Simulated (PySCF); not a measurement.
# Computed structure and properties of [AcH2]+

System: [AcH2]+ (singlet); start: template (C2v). Method: PySCF 2.14.0, RKS PBE0, Ac Stuttgart RSC 1997 with ECP60, H def2-SVP; non-relativistic Hamiltonian with scalar-relativistic core potentials where named; density fitting; no spin-orbit coupling.

Input of the relaxation:

```python
mol = gto.M(atom='''
Ac     0.00000     0.00000    -0.00845
H      2.14500    -0.00000     0.95145
H     -2.14500     0.00000     0.95145''',
    basis={'Ac': 'Stuttgart RSC 1997', 'H': 'def2-SVP'},
    ecp={'Ac': 'Stuttgart RSC 1997'},
    charge=1, spin=0)
mf = dft.RKS(mol, xc='PBE0')
mf.grids.atom_grid = (50, 194)  # f atoms: unpruned, at least (60, 302)
mf = mf.density_fit()  # fitting sets: Ac AutoAux, H def2-universal-JKFIT
mf.conv_tol = 1e-08; mf.max_cycle = 55
mf.kernel(dm0)  # dm0: converged density of the start geometry
# quasi-Newton relaxation in Cartesian coordinates to a largest gradient under 0.00045 Eh/bohr, steps kept in the point group
```

Run from Python with OMP_NUM_THREADS=2; the lines above give its settings. Where DIIS fails, smearing, a level shift and second-order steps follow.
It took 14 s on 2 threads of Intel(R) Xeon(R) 6975P-C (Granite Rapids), on a shared host, from the converged density of the start.

Course of the relaxation:

```csv
step,energy above end (eV),largest force component within the symmetry (eV/Å)
0,0.6452,1.455
1,0.3591,1.162
2,0.0477,0.236
3,0.0070,0.175
4,0.0003,0.037
5,0.0000,0.002
```

Relaxed geometry (C2v):

```xyz
3

Ac    0.0000    0.0000   -0.2354
H     1.6385    0.0000    1.0650
H    -1.6385    0.0000    1.0650
```

```json
{"contact": "Ac1–H2 (H)", "Å": "2.092"}
{"contact": "Ac1–H3 (H)", "Å": "2.092"}
```

On the finer grid (75, 302):

```json
{
 "HOMO": "-11.82 eV",
 "LUMO": "-7.14 eV",
 "Dipole about the centre of mass": "4.86 D",
 "Set of Mulliken populations of Ac1 outside the core potential": "s 4.59, p 12.06, d 11.04, f 0.13",
 "D3(BJ) dispersion energy (not in the energies)": "-0.031 eV"
}
```

```tsv
atom	Mulliken (e)	Löwdin (e)	spin (e)
Ac1	1.17	1.20	0.00
H2	-0.09	-0.10	0.00
H3	-0.09	-0.10	0.00
```

On the grid (50, 194), as all that follows. Harmonic modes: a minimum; lowest 457 cm⁻¹ (negative: unstable), highest 1553 cm⁻¹, zero-point energy 0.219 eV.

Taking off one H (charge -1, singlet; the rest: singlet) in vacuum, both parts rigid, costs 14.51 eV; the small basis without counterpoise inflates it. Most of it is the attraction of opposite charges; other ways to part are cheaper, and one spin state was tried for the rest.

Rigid scan of H along the line from its metal:

(distance to H2 (Å), energy (eV)): (1.79, 0.540), (1.89, 0.215), (1.99, 0.048), (2.09, 0.000), (2.19, 0.039), (2.29, 0.143), (2.49, 0.472), (2.79, 1.106), (3.19, 1.965), (3.69, 2.865)

One start shape was tried, so this needn't be the lowest isomer.
